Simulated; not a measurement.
All-electron atom: neutral copernicium in [Rn] 5f14 6d10 7s2 (a chosen configuration; the ground configuration is not known).

All-electron calculation, scalar-relativistic Kohn-Sham, PBEsol, spin-polarised, spherical densities, finite nucleus; Fermi nuclear charge, rms radius 6.07 fm (estimated from 0.836 A^(1/3) + 0.57 fm). Program: a radial shooting solver on a logarithmic mesh with Libxc functionals.

Energy parts (eV):
part                       energy
total                 -1276178.27
kinetic                1688368.10
electron-nucleus      -3401200.24
Hartree                 454952.82
exchange-correlation    -18298.94

Orbitals (lengths in bohr, moments of r in powers of bohr; <r^-3> diverges for s and p1/2):
orbital,occ.,eigenvalue (eV),<1/r>,<r>,<r^-3>
1s,2,-192087.0,187.0,0.009812,-
2s,2,-39096.95,44.16,0.04120,-
2p,6,-29384.17,31.37,0.04156,116100
3s,2,-10470.96,15.73,0.1076,-
3p,6,-7879.901,12.28,0.1173,30550
3d,10,-6304.272,11.04,0.1083,2681
4s,2,-2983.538,6.874,0.2295,-
4p,6,-2145.186,5.580,0.2578,8866
4d,10,-1545.908,4.989,0.2663,733.7
4f,14,-989.3023,4.628,0.2528,172.2
5s,2,-768.7961,3.257,0.4530,-
5p,6,-489.6719,2.659,0.5246,2534
5d,10,-271.6939,2.269,0.5921,184.9
6s,2,-135.7464,1.477,0.9270,-
5f,14,-72.5229,1.829,0.7095,31.41
6p,6,-61.2093,1.130,1.166,501.3
7s,2,-9.3184,0.5193,2.452,-
6d,10,-8.1249,0.7448,1.751,19.45

The highest occupied level is 6d at -8.125 eV. The density falls to 0.001 e/bohr^3 at r = 4.28 bohr.

Run on one thread of a shared host, so times are rough (Arm Neoverse N1): 0.52 s of CPU time, 0.52 s wall, 15 iterations on 2440 mesh points.
